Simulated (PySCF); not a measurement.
Cost against size for one kind of job: GIAO PBE0/pcSseg-1 NMR shielding, non-relativistic, gas phase in PySCF; work: shieldings, charges and field gradients. Hardware: an Arm Neoverse V1 with one thread, no GPU, shared host. Other jobs ran on the host; a repeat could differ by tens of per cent or more.

| species (SMILES) | atoms | electrons | basis functions | SCF cycles | wall time |
| --- | --- | --- | --- | --- | --- |
| Cl[SiH2]Cl | 5 | 50 | 82 | 10 | 3.1 s |
| CC[C@@H](F)C(=O)F | 13 | 56 | 149 | 14 | 16 s |
| CN(C)P(C)C | 18 | 58 | 169 | 13 | 20 s |
| [SiH3]PBN([SiH3])[SiH3] | 17 | 80 | 185 | 12 | 27 s |
| [H]/N=C\C(=C)C(=O)C(F)(F)F | 14 | 76 | 190 | 15 | 29 s |
| C[Si]([SiH3])([SiH3])[SiH2]O | 18 | 82 | 190 | 13 | 32 s |
| C/C=C/P(NC)C(F)(F)F | 19 | 88 | 222 | 14 | 52 s |
| CC/C(C)=C(/C)OC(C)=O | 24 | 78 | 240 | 15 | 89 s |
| C=C(/C(C)=C/B(O)O)C(F)(F)F | 20 | 92 | 244 | 14 | ? |

**Question.** Estimate the withheld figures.

**Answer.** `C=C(/C(C)=C/B(O)O)C(F)(F)F`: 64 s.

**Question.** With all rows, how does the wall time grow with the number of basis functions N?

**Answer.** A straight line through log(time) against log(N) has slope 2.9 between N = 82 and 244, and the rows scatter about it by a factor of about 1.2 (standard error of the fit). This is a fit to these rows, whose iteration counts differ, not the method's formal scaling.

**Question.** Which species took longest, and how many times the shortest run?

**Answer.** `CC/C(C)=C(/C)OC(C)=O`, at 89 s: about 29 times the shortest (3.1 s).
